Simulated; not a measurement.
Species: neutral francium. Configuration: [Rn] 7s1. All-electron calculation, scalar-relativistic Kohn-Sham, LDA (Slater exchange, VWN5 correlation), spin-polarised, spherical densities, point nucleus; open shells are filled with parallel spins first (spin-orbit coupling, left out, can overturn this in heavy ions). Program: a radial shooting solver on a logarithmic mesh with Libxc functionals.

Unscreened Slater integrals over Kohn-Sham orbitals (hartree). They are taken over the spin-up orbitals. Empty in this configuration: 7p.

| integral | value |
|---|---|
| F0(7s,7s) | 0.16940 |
| F0(7s,6p) | 0.21073 |
| G1(7s,6p) | 0.020609 |
| F0(7s,6s) | 0.21542 |
| G0(7s,6s) | 0.0072908 |
| F0(7s,5d) | 0.22190 |
| G2(7s,5d) | 0.0063071 |
| F0(7s,7p) | 0.13270 |
| G1(7s,7p) | 0.068941 |
| F0(6p,6p) | 0.39812 |
| F2(6p,6p) | 0.21466 |
| F0(6p,6s) | 0.44241 |
| G1(6p,6s) | 0.26986 |
| F0(6p,5d) | 0.49276 |
| F2(6p,5d) | 0.15556 |
| G1(6p,5d) | 0.050392 |
| G3(6p,5d) | 0.045772 |
| F0(6p,7p) | 0.14721 |
| F2(6p,7p) | 0.026655 |
| G0(6p,7p) | 0.0047670 |
| G2(6p,7p) | 0.0062651 |
| F0(6s,6s) | 0.51178 |
| F0(6s,5d) | 0.60571 |
| G2(6s,5d) | 0.11246 |
| F0(6s,7p) | 0.14928 |
| G1(6s,7p) | 0.0084413 |
| F0(5d,5d) | 0.87003 |
| F2(5d,5d) | 0.45964 |
| F4(5d,5d) | 0.31073 |
| F0(5d,7p) | 0.15199 |
| F2(5d,7p) | 0.011096 |
| G1(5d,7p) | 0.0024510 |
| G3(5d,7p) | 0.0023519 |
| F0(7p,7p) | 0.11472 |
| F2(7p,7p) | 0.061871 |

Cost: the calculation behind this took 0.37 s of wall time on one thread (processor not recorded).
